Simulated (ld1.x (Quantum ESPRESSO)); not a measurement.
**Pu: RRKJ pseudisation with LDA (PZ), scalar-relativistic reference atom.**

```
Element                 : plutonium (Pu)
Generator               : ld1.x (Quantum ESPRESSO) 7.5
Type                    : norm-conserving RRKJ (Kleinman–Bylander form)
Functional              : LDA (PZ)
Relativity              : scalar-relativistic
Frozen core             : [Xe] 4f14 5d10
Valence charge          : 16
Reference configuration : 5f6 6s2 6p6 6d1 7s1 7p0
Partial waves           : 6s (bound): rc 1.75 bohr; 6p (bound): rc 1.95 bohr; 6d (bound): rc 4.20 bohr; 5f (bound): rc 1.25 bohr
Local potential         : all-electron potential smoothed inside 3.00 bohr (lloc = -2)
Core correction         : none
```

Occupied shells without a wave of their own: 7s. They enter only through the test configuration that unscreens the potential.

All-electron outer shells of the reference configuration (LDA (PZ), scalar-relativistic, ld1.x):

```tsv
shell	level (eV)	outermost node (bohr)	outermost maximum (bohr)
5p	-222.55	0.39	0.67
5d	-105.56	0.41	0.76
6s	-48.72	0.75	1.29
6p	-22.04	0.85	1.56
7s	-3.88	1.69	3.47
5f	-1.65	0.42	0.99
6d	-1.26	1.03	2.54
7p	-1.03	2.19	5.31
```

(1) Does the generator finish with these settings?

Results:

(1) No. ld1.x (Quantum ESPRESSO) 7.5 stopped with "compute_phi: phi has nodes before r_c": the RRKJ expansion in Bessel functions gave a pseudo-wave with a node inside its radius. Before that it printed "This function has    1 nodes for 0 < r <    1.745".

Timing: the calculation behind this lasted 0.73 s of wall time on one thread (processor not recorded).
